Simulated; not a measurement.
Reaction (redistribution): `[CH3][Ge][O][SiH3]` + `[OH][Al]([OH])[O][SiH3]` → `[SiH3][O][Ge][O][SiH3]` + `[CH3][Al]([OH])[OH]`

Isolated molecules relaxed with PBE0-D4/def2-TZVP; ΔE leaves out vibrations. CCSD(T)/CBS is the MP2 limit (def2-TZVPP, def2-QZVPP) plus CCSD(T) − MP2 in def2-TZVPP, frozen cores. This one scheme is used for every species. Functionals use def2-TZVPP. For Ge outer-core shells are correlated without core-valence functions, which leaves a few kJ/mol of doubt a bond. Scalar relativity is left out up to krypton. Each species was taken in one conformer, which may not be the lowest.

Is it downhill or uphill in electronic energy at CCSD(T)/CBS, and by how much? (Best estimate.)

The calculation gave: Uphill: ΔE = +6.2 kcal/mol.

What do these levels give: r2SCAN-D4, PBE0-D4, ωB97X-V, B2PLYP, r2SCAN, PBE0, MP2/def2-TZVPP, SCS-MP2/def2-TZVPP, CCSD(T)/def2-TZVPP, SCS-MP2/def2-QZVPP, HF/CBS(def2), CCSD/CBS(def2)? (An estimate is asked.)

The program gave: r2SCAN-D4 4.8, PBE0-D4 4.7, ωB97X-V 4.7, B2PLYP 5.6, r2SCAN 5.0, PBE0 5.3, MP2/def2-TZVPP 6.2, SCS-MP2/def2-TZVPP 6.6, CCSD(T)/def2-TZVPP 6.4, SCS-MP2/def2-QZVPP 6.6, HF/CBS(def2) 9.5, CCSD/CBS(def2) 7.1 kcal/mol.

Largest T1 diagnostic among the species: 0.014.

From PBE to PBE0 (25 % exact exchange), in def2-TZVPP and without D4, ΔE moves by +2.0 kcal/mol. In def2-TZVPP, CCSD(T) changes the Hartree–Fock value by −2.9 kcal/mol (the triples alone add −1.0 kcal/mol) and MP2 changes it by −3.2 kcal/mol.

Wall times of runs on species here (9 to 11 atoms): PBE0-D4/def2-TZVPP single point (4 runs), 1.5 to 6.5 s each on 2 to 4 threads, plus one NVIDIA H100 GPU for one of the runs; PBE0-D4/def2-TZVP vibrational analysis (3 runs), 60 s to 7.9 min each on 2 to 4 threads, plus one NVIDIA H100 GPU for one of the runs. They ran on AMD EPYC 7R13 or Arm Neoverse V1 (where recorded). Some hosts and some GPUs were shared, so the times are rough. The program was a development build.
